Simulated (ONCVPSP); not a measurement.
## Transferability test, ONCV potential for Fm

ONCVPSP 4.0.1 input, shortened (lines: element, Z, core and valence counts, functional; n l f; lmax; l rc ep ncon nbas qcut; lloc lpopt rc5 dvloc0; l nproj debl; icmod fcfact rcfact), PBE, scalar-relativistic:

```
  Fm 100.00   13    4        4      upf
    1    0    2.00
    2    0    2.00
    2    1    6.00
    3    0    2.00
    3    1    6.00
    3    2   10.00
    4    0    2.00
    4    1    6.00
    4    2   10.00
    4    3   14.00
    5    0    2.00
    5    1    6.00
    5    2   10.00
    5    3   12.00
    6    0    2.00
    6    1    6.00
    7    0    1.00
    3
    0    2.30    0.00    3    7    6.30
    1    2.70    0.00    5    8    8.80
    2    2.10    0.23    4    7    5.00
    3    1.45    0.00    4    9   13.60
    4    5    1.40    0.00
    0    2    1.50
    1    2    2.80
    2    2    1.00
    3    2    2.50
    0    0.00    0.00
```

In the d channel the program set the typed energies aside and used 0.050, 1.050 Ha.

Energies are relative to the spin-unpolarised reference configuration 5f12 6s2 6p6 7s1; without spin polarisation the order of configurations can differ from experiment.

| valence configuration | charge | ΔE all-electron (eV) | error AE − PS (meV) |
| --- | --- | --- | --- |
| 5f12 6s2 6p6 7s0 | +2 | 12.631 | -8.4 |
| 5f11 6s2 6p6 7s0 | +3 | 39.799 | +41 |

(1) What are ΔE and the potential's error for 5f12 6s2 6p6 7s2?

(2) What are ΔE and the potential's error for 5f12 6s2 6p6 6d1 7s0?

Levels in the configuration 5f12 6s2 6p6 7s2:

```csv
level,all-electron (eV),pseudo (eV)
5f,-4.970,-4.964
6s,-60.067,-60.075
6p,-24.899,-24.904
7s,-4.047,-4.047
```

Note: no bound ghost flagged; GHOST(+) flagged for s at 17.3 eV, p at 144.2 eV.

Results:

(1) ΔE = -6.736 eV all-electron; the error (AE − PS) is +5.4 meV.

(2) ΔE = 3.398 eV all-electron; the error (AE − PS) is -10.0 meV.

Time and hardware: the ONCVPSP run behind this took 8.4 s of wall time on one thread (processor not recorded).
